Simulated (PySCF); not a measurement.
C₂H₆B₂F₂.
Cartesian coordinates in Å at the PBE0-D3(BJ)/def2-SVP level; atoms count from 1:
```
atom  x, y, z in Å
C1     1.5973   -0.1802    0.6237
B2     0.6141   -0.1097   -0.5850
C3    -0.7364    0.6866   -0.5200
B4    -1.7868   -0.3042    0.0613
F5    -1.9321   -0.4777    1.3652
F6    -2.5563   -1.0512   -0.7099
H7     2.3496    0.6107    0.4253
H8     2.1658   -1.1205    0.6816
H9     1.1448    0.0501    1.6000
H10    0.8948   -0.6805   -1.6190
H11   -0.6562    1.5256    0.1900
H12   -1.0674    1.0176   -1.5147
```

The closed-shell ground state was solved at several levels (PySCF, density fitting, gas phase, non-relativistic).

```json
{"level": "PBE0/6-31G*", "basis functions": "96", "total energy (Eh)": "-328.9722", "HOMO (eV)": "-8.76", "LUMO (eV)": "-0.99", "gap (eV)": "7.77", "dipole (D)": "1.60"}
{"level": "PBE0/pcSseg-0", "basis functions": "66", "total energy (Eh)": "-328.2546", "HOMO (eV)": "-9.15", "LUMO (eV)": "-1.43", "gap (eV)": "7.72", "dipole (D)": "1.94"}
{"level": "PBE0/IGLO-III", "basis functions": "270", "total energy (Eh)": "-329.1269", "HOMO (eV)": "-9.00", "LUMO (eV)": "-1.36", "gap (eV)": "7.64", "dipole (D)": "1.78"}
{"level": "HF/def2-SVPD", "basis functions": "174", "total energy (Eh)": "-327.3782", "HOMO (eV)": "-12.51", "LUMO (eV)": "1.94", "gap (eV)": "14.45", "dipole (D)": "1.95"}
{"level": "PBE0/6-311+G(2d,p)", "basis functions": "198", "total energy (Eh)": "-329.0874", "HOMO (eV)": "-9.01", "LUMO (eV)": "-1.39", "gap (eV)": "7.62", "dipole (D)": "1.83"}
```

Task: What might PBE0/cc-pVDZ (114 basis functions) give for the same quantities?

Result: Total energy -328.9948 Eh, HOMO -8.84 eV, LUMO -1.19 eV, gap 7.65 eV, dipole 1.70 D.

Task: Over all these levels, which gives the widest orbital gap and which the narrowest?

Result: HF/def2-SVPD (Hartree–Fock, all exact exchange) has the widest, 14.45 eV, and PBE0/6-311+G(2d,p) (global hybrid, 25 % exact exchange) the narrowest, 7.62 eV. Functional and basis both differ between the two, so the spread mixes both effects.

Task: How much does the basis alone move the frontier levels among the 5 PBE0 rows (the withheld one included)?

Result: The HOMO by 0.39 eV and the LUMO by 0.44 eV. By rising basis size (HOMO, LUMO in eV): pcSseg-0 -9.15, -1.43; 6-31G* -8.76, -0.99; cc-pVDZ -8.84, -1.19; 6-311+G(2d,p) -9.01, -1.39; IGLO-III -9.00, -1.36.

Task: How far do the dipole and the HOMO energy spread over the levels?

Result: The dipole runs from 1.60 to 1.95 D (mean 1.80 D) and the HOMO from -12.51 to -8.76 eV.

One conformer stands for the species.

Wall time of the runs with 12 atoms in the input: PBE0/pcSseg-0 NMR shielding, 4.9 s; PBE0/6-31G* NMR shielding, 7.5 s; PBE0/cc-pVDZ NMR shielding, 9.1 s; PBE0/6-311+G(2d,p) NMR shielding, 22 s; TDDFT HF/def2-SVPD, 32 s; PBE0/IGLO-III NMR shielding, 32 s. They ran on one thread of Arm Neoverse V1. This isn't a like-for-like benchmark. The hosts were shared with other jobs, which can slow a run.
